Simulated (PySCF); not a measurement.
## Unknowns

- coordinates at the GFN2-xTB level
- σ from GIAO-PBE0/pcSseg-1
- run in PySCF
- no solvent, non-relativistic, equivalent nuclei averaged, single conformer

Shifts are taken against calculated references (same method and geometry level): ¹H (σref 31.72) and ¹³C (σref 186.93) vs TMS. Splittings of carbon signals by F and P are missing where no couplings were computed. Where no couplings were computed, multiplicities follow the n + 1 count of equivalent neighbours, and m marks all less simple cases (inequivalent or close neighbours, rings, F or P nearby). Shifts are as computed. Against solution values, carbons near 30 ppm lie about +3 ppm off and those near 130 ppm about +5 ppm. Of 1211 compounds with measured shifts, 218 miss one by over three times the rms of a fit or turn the order of signals round; such compounds aren't used in these exercises.

(1) C5H5F3O2. ¹H NMR (400 MHz, computed): δ 7.84 (m, 1H), 5.33 (m, 1H), 5.06 (m, 1H), 3.11 (m, 2H). ¹³C{¹H} NMR (computed): δ 165.9 (C), 149.1 (CH), 133.4 (C), 104.9 (CH2), 46.7 (CH2). Identify the compound.

(2) C3H9FO3Si. ¹H NMR (500 MHz, computed): δ 3.87 (s, 9H). ¹³C{¹H} NMR (computed): δ 53.8. Give a structure.

Results:

(1) `C=COC(=O)CC(F)(F)F`. Rings plus π bonds: 2 (no ring in the answer). 5 carbon signals for 5 carbons: no two carbons are equivalent. Carbon types of the structure: 2 × C, 1 × CH, 2 × CH2, which accounts for all hydrogens. δC 165.9: ester carbonyl carbon; lone-pair donation from the attached heteroatom keeps it upfield of a ketone carbonyl. δC 149.1: alkene carbon bearing oxygen; an sp2 carbon further deshielded by the attached heteroatom. δC 133.4: CF3 carbon; 3 electronegative neighbours deshield it. δC 104.9: β carbon of an enol-ether or enamine type C=C; the O or N lone pair pushes π density onto this β carbon and shields it.

The shifts were computed for this structure.

(2) `CO[Si](F)(OC)OC`. Rings plus π bonds: 0. 1 carbon signal for 3 carbons: some carbons are equivalent by symmetry or fast rotation. Carbon types of the structure: 3 × CH3, which accounts for all hydrogens. δC 53.8: methyl carbon bonded to O; pulled downfield by the heteroatom. δH 3.87: hydrogen on a methyl carbon bonded to O; its carbon carries O, which withdraws density.

This is the structure that produced the data.

Of two timed runs behind this (PBE0/pcSseg-1 NMR shielding; inputs of 15 to 17 atoms), the shorter took 24 s of wall time and the longer 54 s, on one thread of Arm Neoverse N1 (where recorded). Some hosts were shared with other jobs, which can slow a run.
